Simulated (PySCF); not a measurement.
PySCF was given this input:
```python
from pyscf import gto, scf, mp

mol = gto.M(
    atom='''
C    -0.000000   -0.000000   -0.171477
H     0.000000    0.000000    1.028862
''',
    basis='def2-svp',
    charge=1,
    spin=0,
    verbose=4,
)

mf = scf.RHF(mol)
mf.kernel()

pt = mp.MP2(mf)
pt.kernel()
print('E(MP2) = %.10f' % pt.e_tot)
mf.analyze()
```

**Question.** What does this run give for the total energy, MP2 correlation energy, SCF-reference HOMO-LUMO gap?

**Answer.** 
```yaml
total_energy: -37.9261 Eh
MP2 correlation energy: -0.0714 Eh
SCF-reference HOMO-LUMO gap: 14.53 eV
```
